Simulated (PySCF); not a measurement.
Job file and geometry (Å, from GFN2-xTB) of an NMR shielding run on `InChI=1S/C6H11B/c7-5-6-3-1-2-4-6/h1,3,6H,2,4-5,7H2/t6-/m0/s1`, GIAO PBE0/pcSseg-1 NMR shielding, non-relativistic, gas phase in PySCF; density fitting, a coarse starting grid and PySCF grid level 2 are the driver's defaults:

```
$ OMP_NUM_THREADS=1 python probes_run.py task.json out

{"job": {"kind": "nmr", "xc": "PBE0", "basis": "pcSseg-1"}, "charge": 0, "multiplicity": 1}
B      2.718249     0.112593    -0.206960
C      1.425007    -0.764097    -0.084095
C      0.166524    -0.263983    -0.804203
C     -1.006912    -1.187438    -0.627346
C     -2.099688    -0.555080    -0.240264
C     -1.880426     0.921328    -0.105305
C     -0.355477     1.076920    -0.244946
H      3.657231    -0.174575     0.429353
H      2.770493     1.027244    -0.933243
H      1.672353    -1.759913    -0.472690
H      1.177391    -0.938182     0.968383
H      0.393729    -0.171118    -1.873049
H     -0.917254    -2.244369    -0.815029
H     -3.064404    -0.998444    -0.058296
H     -2.252143     1.305737     0.846502
H     -2.414334     1.449192    -0.900906
H     -0.090558     1.913760    -0.887985
H      0.091458     1.256743     0.733662
```

Task: What does the program print?

Result: 
```
coarse grid: 14424 points
cycle   1  E = -259.6092725584  dE =  7.629e-01  |g| = 4.142e-01  |ddm| = 3.665e+00
cycle   2  E = -259.6030238610  dE =  6.249e-03  |g| = 4.582e-01  |ddm| = 8.463e-01
cycle   3  E = -259.6582114101  dE = -5.519e-02  |g| = 4.414e-02  |ddm| = 4.799e-01
cycle   4  E = -259.6585456298  dE = -3.342e-04  |g| = 2.392e-02  |ddm| = 6.703e-02
cycle   5  E = -259.6586691585  dE = -1.235e-04  |g| = 9.061e-03  |ddm| = 2.601e-02
cycle   6  E = -259.6586885470  dE = -1.939e-05  |g| = 2.364e-03  |ddm| = 9.019e-03
cycle   7  E = -259.6586899123  dE = -1.365e-06  |g| = 3.782e-04  |ddm| = 2.184e-03
final grid: 137552 points
cycle   8  E = -259.7004953334  dE = -4.882e-05  |g| = 8.191e-03  |ddm| = 3.806e-02
cycle   9  E = -259.7004890825  dE =  6.251e-06  |g| = 9.714e-03  |ddm| = 1.724e-02
cycle  10  E = -259.7005136106  dE = -2.453e-05  |g| = 7.062e-04  |ddm| = 9.524e-03
cycle  11  E = -259.7005137159  dE = -1.054e-07  |g| = 3.134e-04  |ddm| = 9.099e-04
cycle  12  E = -259.7005137383  dE = -2.232e-08  |g| = 9.757e-05  |ddm| = 3.173e-04
cycle  13  E = -259.7005137406  dE = -2.339e-09  |g| = 2.520e-05  |ddm| = 1.031e-04
cycle  14  E = -259.7005137407  dE = -1.455e-10  |g| = 4.128e-06  |ddm| = 2.202e-05
converged SCF energy = -259.7005137407

GIAO shielding tensors (ppm)
atom      isotropic    diamagn.    paramagn.     s11        s22        s33       span
  0 B        6.846     190.997    -184.151    -75.360    -32.377    128.274    203.634
  1 C      139.930     250.031    -110.101    102.752    149.054    167.985     65.232
  2 C      136.611     246.900    -110.290    113.614    137.298    158.921     45.307
  3 C       41.558     254.419    -212.862    -64.537     59.761    129.449    193.986
  4 C       49.939     255.178    -205.239    -57.584     66.467    140.935    198.519
  5 C      148.935     247.446     -98.511    122.108    154.355    170.342     48.234
  6 C      152.597     247.185     -94.587    122.800    158.180    176.811     54.011
  7 H       23.571      28.919      -5.348     15.909     26.900     27.903     11.994
  8 H       23.453      29.490      -6.037     13.865     27.038     29.456     15.591
  9 H       29.826      30.174      -0.348     24.412     28.879     36.186     11.774
 10 H       29.903      31.020      -1.117     25.836     29.471     34.402      8.566
 11 H       28.370      32.103      -3.733     25.265     26.623     33.222      7.957
 12 H       25.899      32.095      -6.196     24.498     26.102     27.098      2.601
 13 H       25.840      30.808      -4.968     24.492     25.176     27.852      3.360
 14 H       29.152      29.724      -0.572     24.843     27.214     35.398     10.555
 15 H       29.078      29.147      -0.069     24.583     27.176     35.477     10.894
 16 H       29.149      31.269      -2.120     24.634     27.996     34.818     10.184
 17 H       30.778      32.109      -1.331     25.826     30.945     35.561      9.735
```

Size and cost of the density-fitted run: 174 basis functions, 31 s wall time on 1 thread of an Arm Neoverse V1, shared host; peak memory 0.85 GiB.
